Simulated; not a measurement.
Consider the formal exchange of groups at a C–O bond: `[AlH2][O]C=S` + `C[Se]C` → `C[Se]CC=S` + `[OH][AlH2]`.

Gas-phase electronic energies from the program, PBE0-D4/def2-TZVP geometries. CCSD(T)/CBS adds triple-zeta CCSD(T) − MP2 to the extrapolated MP2 energy (def2 sets, frozen cores). This one scheme is used for every species. Functionals use def2-TZVPP. For Se outer-core shells are correlated without core-valence functions, which leaves a few kJ/mol of doubt a bond. Scalar relativity is left out up to krypton. One conformer a species, not always the lowest.

CCSD(T)/CBS gives -24.5 kJ/mol.

Q: Another level gave -20.0 kJ/mol. Which?
A. HF/def2-TZVPP
B. r2SCAN/def2-TZVPP
C. CCSD(T)/def2-TZVPP
D. PBE-D4/def2-TZVPP

A: C. CCSD(T)/def2-TZVPP -20.0, PBE-D4 -15.5, r2SCAN -11.2, HF/def2-TZVPP 5.9 kJ/mol.

Largest T1 diagnostic among the species: 0.018.

In def2-TZVPP, CCSD(T) changes the Hartree–Fock value by −25.9 kJ/mol (the triples alone add −3.1 kJ/mol) and MP2 changes it by −33.9 kJ/mol. The D4 term adds −9.2 kJ/mol with B3LYP and −5.1 kJ/mol with PBE0; it sums over pairs of atoms, weighted by their polarisabilities, and B3LYP, whose exchange is more repulsive, gets the larger term.

B3LYP here is the variant with VWN-RPA as its local correlation; programs differ in this.

CCSD(T)/CBS has its own doubt, a few kJ/mol and more with outer-core shells, so smaller differences from it don't rank the levels.

Wall times of runs on species here (5 to 11 atoms): PBE-D4/def2-TZVPP single point (4 runs), 0.7 to 3.5 s each on 2 to 4 threads; PBE0-D4/def2-TZVP vibrational analysis (3 runs), 22 to 72 s each on 2 threads. They ran on AMD EPYC 9R45 or Arm Neoverse V1 (where recorded). Some hosts were shared, and the program was a development build.
